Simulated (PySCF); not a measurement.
The aim was a calculation of acetic acid (C₂H₄O₂), singlet, at a GFN2-xTB geometry with HF/3-21G (PySCF).

Here is a job for PySCF.
```python
from pyscf import gto, scf

mol = gto.M(
    atom='''
C    -0.00315599    0.15499744    0.00211695
O     0.17039265    1.34242476    0.01690963
O    -1.22753391   -0.39207402    0.00355055
H    -1.90744240    0.29943580    0.01779441
C     1.07040744   -0.89412184   -0.01979608
H     2.04770176   -0.42261924   -0.02046975
H     0.96302272   -1.53432562    0.85236222
H     0.95033928   -1.51055050   -0.90729357
''',
    basis='3-21g',
    verbose=4,
)

mf = scf.RHF(mol)
mf.kernel
print('E =', mf.e_tot)
```

It wrote (shortened):

```
PySCF version 2.14.0

[INPUT] verbose = 4
[INPUT] num. atoms = 8
[INPUT] num. electrons = 32
[INPUT] charge = 0
[INPUT] spin (= nelec alpha-beta = 2S) = 0
[INPUT] symmetry False subgroup None
[INPUT] Mole.unit = angstrom
[INPUT] Symbol           X                Y                Z      unit          X                Y                Z       unit  Magmom
[INPUT]  1 C     -0.003155990000   0.154997440000   0.002116950000 AA   -0.005963956752   0.292902711609   0.004000455719 Bohr   0.0
[INPUT]  2 O      0.170392650000   1.342424760000   0.016909630000 AA    0.321995442139   2.536815139235   0.031954569568 Bohr   0.0
[INPUT]  3 O     -1.227533910000  -0.392074020000   0.003550550000 AA   -2.319702898516  -0.740912518357   0.006709567092 Bohr   0.0
[INPUT]  4 H     -1.907442400000   0.299435800000   0.017794410000 AA   -3.604543734383   0.565851653890   0.033626561448 Bohr   0.0
[INPUT]  5 C      1.070407440000  -0.894121840000  -0.019796080000 AA    2.022776903297  -1.689645399592  -0.037409169540 Bohr   0.0
[INPUT]  6 H      2.047701760000  -0.422619240000  -0.020469750000 AA    3.869595511190  -0.798634618572  -0.038682221338 Bohr   0.0
[INPUT]  7 H      0.963022720000  -1.534325620000   0.852362220000 AA    1.819849192534  -2.899455207703   1.610731154726 Bohr   0.0
[INPUT]  8 H      0.950339280000  -1.510550500000  -0.907293570000 AA    1.795880964616  -2.854526742325  -1.714536361879 Bohr   0.0

nuclear repulsion = 121.652886054302
number of shells = 28
number of NR pGTOs = 72
number of NR cGTOs = 44
basis = 3-21g
ecp = {}
E = 0
```

Task: Find the mistake and give the fix.

Result: mf.kernel was named but not called. No SCF is run; the script ends without an error and prints an energy of 0. Mend: mf.kernel().
```diff
 mf = scf.RHF(mol)
-mf.kernel
-print('E =', mf.e_tot)
+mf.kernel()
```
The mended run converges to -226.53372 Eh.
